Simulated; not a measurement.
The numbers below are computed, except where a source is named.
Species: Pd2+. Configuration: [Kr] 4d8 (the NIST ground configuration).

Code: a radial shooting solver on a logarithmic mesh with Libxc functionals. Model: Dirac Kohn-Sham, PBE, spin-unpolarised, spherical densities, finite nucleus; open shells fill j = l - 1/2 first; Fermi nuclear charge, rms radius 4.5318 fm.

Energy parts (eV):
| part | energy |
|---|---|
| total | -137302.092 |
| kinetic | 143410.265 |
| electron-nucleus | -331734.135 |
| Hartree | 54924.998 |
| exchange-correlation | -3903.219 |

Orbitals (lengths in bohr, moments of r in powers of bohr):
orbital  occ.  eigenvalue (eV)     <r^2>
1s1/2       2        -24176.88  0.001371
2s1/2       2        -3550.731   0.02250
2p1/2       2        -3295.364   0.01685
2p3/2       4        -3135.968   0.01818
3s1/2       2        -660.9833    0.1645
3p1/2       2        -560.1929    0.1603
3p3/2       4        -532.4086    0.1695
3d3/2       4        -353.9749    0.1510
3d5/2       6        -348.4350    0.1538
4s1/2       2        -110.3605     1.007
4p1/2       2         -79.1101     1.175
4p3/2       4         -74.6038     1.246
4d3/2       4         -27.5995     2.229
4d5/2       4         -27.0734     2.283

The highest occupied level is 4d5/2 at -27.073 eV. The electron density at the nucleus is 1.328e+05 e/bohr^3. For comparison, the ionisation energy in NIST's Atomic Spectra Database is 32.930 eV (semi-empirical). In exact Kohn-Sham theory the highest level is minus the ionisation energy, but local and semilocal functionals leave it too shallow, through self-interaction and a potential that decays too fast; potentials with the right tail come closer. The density falls to 0.001 e/bohr^3 at r = 3.36 bohr.

Beside tabulated values, note that spin-unpolarised runs miss the spin-polarisation part of the exchange energy of open shells.

The calculation behind this took 0.14 s (wall time) on one thread (processor not recorded).
